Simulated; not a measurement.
Reaction (substitution at a C–B bond): `CB(C)BN` + `OC1(F)C=C1` → `COC1(F)C=C1` + `CBBN`

Computed with an electronic-structure code on PBE0-D4/def2-TZVP structures; ΔE is electronic, products minus reactants. CBS: MP2 limit from def2 TZ/QZ plus the TZ coupled-cluster correction, frozen cores. DFT in def2-TZVPP. Each species was taken in one conformer, which may not be the lowest.

```tsv
level	ΔE (eV)
PBE0	0.96
MP2/def2-TZVPP	0.97
```

Question: What does CCSD(T)/CBS give? (Estimate.)

Answer: the program gave: +0.95 eV. The listed levels differ from it by 0.01, 0.02 eV.

Largest T1 diagnostic among the species: 0.012.

In def2-TZVPP, CCSD(T) changes the Hartree–Fock value by +0.13 eV (the triples alone add +0.01 eV) and MP2 changes it by +0.19 eV.

CCSD(T)/CBS has its own doubt, a few kJ/mol and more with outer-core shells, so smaller differences from it don't rank the levels.

Wall-clock times of runs on species here (8 to 14 atoms): PBE0-D4/def2-TZVPP single point (4 runs), 2.2 to 2.9 s each; CCSD(T)/def2-TZVPP single point (4 runs), 72 s to 3.7 min each. They ran on 2 to 4 threads of Arm Neoverse V2. The hosts were shared, and the program was a development build.
